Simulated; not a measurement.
CH5BF2Si can be A, `FB(F)C[SiH3]`, or B, `CB(F)[SiH2]F`.

Isolated molecules relaxed with PBE0-D4/def2-TZVP; ΔE leaves out vibrations. CCSD(T)/CBS adds triple-zeta CCSD(T) − MP2 to the extrapolated MP2 energy (def2 sets, frozen cores). DFT in def2-TZVPP. B3LYP here is the variant with VWN-RPA as its local correlation; programs differ in this. Each species was taken in one conformer, which may not be the lowest.

Which is lower in electronic energy at CCSD(T)/CBS, and by how much? (Estimate.)

The calculation gave: A, by 15.8 kcal/mol.

Give E(B) − E(A) in kcal/mol with MP2/def2-TZVPP, CCSD(T)/def2-TZVPP, B3LYP, HF/def2-TZVPP, ωB97M-V, B2PLYP, B3LYP-D4. (Estimate.)

The program gave: MP2/def2-TZVPP 18.0, CCSD(T)/def2-TZVPP 17.2, B3LYP 14.9, HF/def2-TZVPP 16.8, ωB97M-V 17.1, B2PLYP 15.9, B3LYP-D4 15.3. None reverses the order clearly.

Largest T1 diagnostic: 0.013.

From PBE to PBE0 (25 % exact exchange), in def2-TZVPP and without D4, E(B) − E(A) moves by +1.2 kcal/mol.

Wall times of runs on species here (10 atoms): PBE0-D4/def2-TZVPP single point (2 runs), 1.8 to 2.3 s each; CCSD(T)/def2-TZVPP single point (2 runs), 70 s to 2 min each. They ran on 4 threads of Arm Neoverse V1 or Intel Xeon Platinum 8488C. The hosts were shared, so the times are rough. The program was a development build.
